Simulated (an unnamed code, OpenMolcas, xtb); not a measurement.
# CH8BNSi (SMILES BN(C)[SiH3]): methods side by side

CH8BNSi: 12 atoms, total charge 0, spin state singlet. As SMILES, `BN(C)[SiH3]`. The shape is that of a PBE0-D4/def2-TZVP optimisation.

Each level gives the HOMO–LUMO gap (eV). The values are calculated.

```tsv
level	kind	program	value (eV)	CPU time
GFN0-xTB	semi-empirical	xtb	5.74	–
HF/6-31G* (spherical functions)	Hartree–Fock	unnamed code	14.93	2.2 s
SVWN5/6-31G* (spherical functions)	LDA	unnamed code	5.90	4.6 s
PBE/6-31G* (spherical functions)	GGA	OpenMolcas	6.02	–
r2SCAN/6-31G* (spherical functions)	meta-GGA	unnamed code	6.60	12 s
PBE0/6-31G* (spherical functions)	global hybrid	OpenMolcas	8.31	–
CAM-B3LYP/6-31G* (spherical functions)	range-separated hybrid	unnamed code	10.88	8.6 s
HSE06/6-31G* (spherical functions)	range-separated hybrid	unnamed code	7.52	9 s
PBE-QIDH/6-31G* (spherical functions)	double hybrid	unnamed code	12.41	11 s
```

The values span 5.74 to 14.93 eV. Orbital gaps aren't excitation energies, and those of double hybrids come from the SCF part alone; they tend to grow with the share of exact exchange. Times are those of the runs behind each value, whatever else they computed, on shared processors of several kinds: orders of magnitude only.

Hardware for the timed runs behind this: one thread of AMD EPYC 7R43 (Zen 3) or Arm Neoverse V1. The hosts were shared, and the unnamed code was a development build.
